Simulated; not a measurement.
Isoelectronic series with 11 electrons, all held in the configuration [Ne] 3s1, which need not be the ground one along the series. Calculated with a radial shooting solver on a logarithmic mesh with Libxc functionals: Dirac Kohn-Sham, LDA (Slater exchange, Perdew-Wang correlation), spin-unpolarised, spherical densities, finite nucleus; Fermi nuclear charge, rms radius of each element as measured or else 0.836 A^(1/3) + 0.57 fm. Total energies (hartree) and orbital eigenvalues (eV):

ion    E (hartree)      3s1/2      2p3/2
Pr48+   -6887.2377  -4090.270  -9132.660
Sm51+   -7672.9553  -4613.329  -10234.83
Tb54+   -8508.1532  -5172.704  -11401.37
Er57+   -9394.3976  -5769.627  -12632.68
Lu60+  -10333.6505  -6405.560  -13929.16
W63+   -11328.0793  -7082.126  -15291.25
Ir66+  -12379.9517  -7801.074  -16719.42
Hg69+  -13491.9084  -8564.404  -18214.17
Bi72+  -14666.9576  -9374.384  -19775.99
Rn75+  -15908.1854  -10233.41  -21405.45
Ac78+  -17220.1438  -11144.73  -23103.06
U81+   -18605.9844  -12110.99  -24869.47
Am84+  -20071.9004  -13136.55  -26705.22
Cf87+  -21624.0218  -14225.89  -28610.93

Run times: 14 timed runs behind this took 0.04 s of wall time each, on one thread (processor not recorded).
